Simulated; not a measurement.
The francium ion Fr+, 86 electrons, occupied as [Rn] (the NIST ground configuration).

All-electron calculation, scalar-relativistic Kohn-Sham, LDA (Slater exchange, Perdew-Wang correlation), spin-polarised, spherical densities, finite nucleus; Fermi nuclear charge, rms radius 5.6951 fm. Program: a radial shooting solver on a logarithmic mesh with Libxc functionals.

Energy parts (eV):
part                       energy
total                  -659489.25
kinetic                 758370.48
electron-nucleus      -1655734.95
Hartree                 249174.37
exchange-correlation    -11299.16

Orbitals (lengths in bohr, moments of r in powers of bohr):
[
 {"orbital": "1s", "occ.": "2", "eigenvalue (eV)": "-101237.4", "<r^2>": "0.0003060"},
 {"orbital": "2s", "occ.": "2", "eigenvalue (eV)": "-18528.24", "<r^2>": "0.004605"},
 {"orbital": "2p", "occ.": "6", "eigenvalue (eV)": "-15677.71", "<r^2>": "0.004007"},
 {"orbital": "3s", "occ.": "2", "eigenvalue (eV)": "-4574.311", "<r^2>": "0.02953"},
 {"orbital": "3p", "occ.": "6", "eigenvalue (eV)": "-3770.554", "<r^2>": "0.03105"},
 {"orbital": "3d", "occ.": "10", "eigenvalue (eV)": "-3009.437", "<r^2>": "0.02576"},
 {"orbital": "4s", "occ.": "2", "eigenvalue (eV)": "-1109.837", "<r^2>": "0.1386"},
 {"orbital": "4p", "occ.": "6", "eigenvalue (eV)": "-846.5617", "<r^2>": "0.1600"},
 {"orbital": "4d", "occ.": "10", "eigenvalue (eV)": "-560.5803", "<r^2>": "0.1766"},
 {"orbital": "4f", "occ.": "14", "eigenvalue (eV)": "-249.9107", "<r^2>": "0.1864"},
 {"orbital": "5s", "occ.": "2", "eigenvalue (eV)": "-227.0517", "<r^2>": "0.6283"},
 {"orbital": "5p", "occ.": "6", "eigenvalue (eV)": "-148.9601", "<r^2>": "0.8069"},
 {"orbital": "5d", "occ.": "10", "eigenvalue (eV)": "-63.0855", "<r^2>": "1.223"},
 {"orbital": "6s", "occ.": "2", "eigenvalue (eV)": "-34.0071", "<r^2>": "3.460"},
 {"orbital": "6p", "occ.": "6", "eigenvalue (eV)": "-17.6105", "<r^2>": "5.648"},
 {"orbital": "7s", "occ.": "0", "eigenvalue (eV)": "-5.9901", "<r^2>": "23.35"},
 {"orbital": "6d", "occ.": "0", "eigenvalue (eV)": "-4.1400", "<r^2>": "19.24"},
 {"orbital": "5f", "occ.": "0", "eigenvalue (eV)": "-0.9174", "<r^2>": "258.6"}
]

The highest occupied level is 6p at -17.610 eV. The density falls to 0.001 e/bohr^3 at r = 4.20 bohr.

Cost: the calculation behind this took 0.41 s of wall time on one thread (processor not recorded).
